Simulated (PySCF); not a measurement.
AlAsH6O2, neutral, multiplicity 1. Atoms are numbered in the order given.

```xyz
10

Al    -0.7236     0.1311     1.2796
H     -1.3971    -1.2525     1.6320
O      0.5734     0.7920     2.1944
H      0.9766     0.3590     2.9517
O     -1.6330     1.2416     0.3253
H     -1.4142     2.1776     0.2863
As     0.5276    -0.5315    -1.0958
H      1.6390    -1.4897    -1.5028
H      1.1019     0.6866    -1.7945
H     -0.4330    -0.9143    -2.2049
```

Geometry: B3LYP-D3(BJ)/def2-SVP. The structure was generated by enumeration; whether it is a known compound was not checked. Other conformers were not sampled.

The numbers are results of PySCF with PBE/def2-TZVP, not measurements.

Isolated molecule, no solvent.

```yaml
total_energy: -2631.89245 hartree
highest_occupied_level: -6.44 eV
lowest_empty_level: -0.94 eV
orbital_gap: 5.50 eV
dipole_moment: 2.65 D
quadrupole, principal values (traceless, Buckingham form, about the centre of nuclear charge): -7.57, 2.23, 5.34 D·Å
mean_static_polarisability: 69.3 bohr³ (10.27 Å³)
polarisability_principal_values: 61.9, 63.4, 82.6 bohr³
```
